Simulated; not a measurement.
Species: At2+. Configuration: [Hg] 6p3 (the NIST ground configuration).

All-electron calculation, Dirac Kohn-Sham, PBEsol, spin-unpolarised, spherical densities, finite nucleus; open shells fill j = l - 1/2 first; Fermi nuclear charge, rms radius 5.5391 fm. Program: a radial shooting solver on a logarithmic mesh with Libxc functionals.

Energy parts (eV):
| part | energy |
|---|---|
| total | -623483.95 |
| kinetic | 734983.13 |
| electron-nucleus | -1584119.22 |
| Hartree | 236781.67 |
| exchange-correlation | -11129.53 |

Orbitals (lengths in bohr, moments of r in powers of bohr; <r^-3> diverges for s and p1/2):
| orbital | occ. | eigenvalue (eV) | <r^-3> |
|---|---|---|---|
| 1s1/2 | 2 | -95657.72 | - |
| 2s1/2 | 2 | -17342.29 | - |
| 2p1/2 | 2 | -16688.82 | - |
| 2p3/2 | 4 | -14090.50 | 26560 |
| 3s1/2 | 2 | -4244.376 | - |
| 3p1/2 | 2 | -3946.054 | - |
| 3p3/2 | 4 | -3360.387 | 6366 |
| 3d3/2 | 4 | -2870.785 | 1123 |
| 3d5/2 | 6 | -2747.571 | 901.3 |
| 4s1/2 | 2 | -1013.067 | - |
| 4p1/2 | 2 | -881.8000 | - |
| 4p3/2 | 4 | -735.4418 | 1600 |
| 4d3/2 | 4 | -521.6942 | 259.0 |
| 4d5/2 | 6 | -494.3942 | 202.8 |
| 4f5/2 | 6 | -215.7555 | 46.54 |
| 4f7/2 | 8 | -209.2596 | 43.94 |
| 5s1/2 | 2 | -203.9374 | - |
| 5p1/2 | 2 | -156.9226 | - |
| 5p3/2 | 4 | -127.0111 | 323.5 |
| 5d3/2 | 4 | -60.0081 | 38.23 |
| 5d5/2 | 6 | -56.0691 | 29.30 |
| 6s1/2 | 2 | -36.6312 | - |
| 6p1/2 | 2 | -25.4389 | - |
| 6p3/2 | 1 | -21.6865 | 39.88 |
| 7s1/2 | 0 | -10.8602 | - |

The highest occupied level is 6p3/2 at -21.686 eV. The electron density at the nucleus is 3.499e+06 e/bohr^3. The density falls to 0.001 e/bohr^3 at r = 3.96 bohr. Summed over all electrons, <r^2> = 53.36 bohr^2, which gives a Langevin (diamagnetic) susceptibility term of -42.3 x 10^-6 cm^3/mol.

Timing: the calculation behind this needed 0.17 s of wall time on one thread (processor not recorded).
